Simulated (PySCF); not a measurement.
## Electron correlation in Si (silicon, neutral)

[Ne] 3s1 3p2 4s1, high-spin 5P determinant (an excited configuration). Calculation: PySCF 2.14, in dyall-av3z (19s12p3d2f, 84 functions); no relativity, point nucleus. Frozen: [Ne]; 4 electrons correlated; the 23 highest virtual orbitals of each spin left out.

```
  level  correlation energy (mhartree)
   CCSD                         -23.23
    (T)                          -0.41
CCSD(T)                         -23.64
```

Diagnostics: T1 = 0.014, D1 = 0.0374, largest double amplitude 0.041.

Q: Is a single reference adequate?

A: Yes: T1 lies below 0.03 and no double amplitude reaches 0.07.
